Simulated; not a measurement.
Program: an electronic-structure code. Geometries: PBE0-D4/def2-TZVP. ΔE: electronic, gas phase. CBS: MP2 limit from def2 TZ/QZ plus the TZ coupled-cluster correction, frozen cores. DFT in def2-TZVPP. No spin–orbit coupling; open shells (•) take unrestricted orbitals. One conformer a species, not always the lowest.

`N[SiH](O)CO` → `[CH2]O`• + `N[SiH]O`•  (homolysis of the C–Si bond)

CCSD(T)/CBS gives +367.2 kJ/mol.

Q: Another level gave +369.1 kJ/mol. Which?
A. HF/def2-TZVPP
B. LDA (SPW92)/def2-TZVPP
C. PBE0/def2-TZVPP
D. SCS-MP2/def2-TZVPP

A: D. SCS-MP2/def2-TZVPP 369.1, PBE0 337.3, HF/def2-TZVPP 256.5, LDA (SPW92) 391.7 kJ/mol.

Largest T1 diagnostic among the species: 0.016.

The D4 term adds +15.3 kJ/mol with B3LYP and +8.3 kJ/mol with PBE0; it sums over pairs of atoms, weighted by their polarisabilities, and B3LYP, whose exchange is more repulsive, gets the larger term. From BLYP to BHLYP (50 % exact exchange), in def2-TZVPP and without D4, ΔE moves by +22.4 kJ/mol.

CCSD(T)/CBS has its own doubt, a few kJ/mol and more with outer-core shells, so smaller differences from it don't rank the levels.

B3LYP here is the variant with VWN-RPA as its local correlation; programs differ in this.

Wall-clock times of runs on species here (5 to 12 atoms): PBE0-D4/def2-TZVPP single point (3 runs), 1.1 to 2.6 s each; CCSD(T)/def2-TZVPP single point (3 runs), 10 s to 2.6 min each. They ran on 2 to 4 threads of Arm Neoverse V2 (where recorded). Some hosts were shared, and the program was a development build.
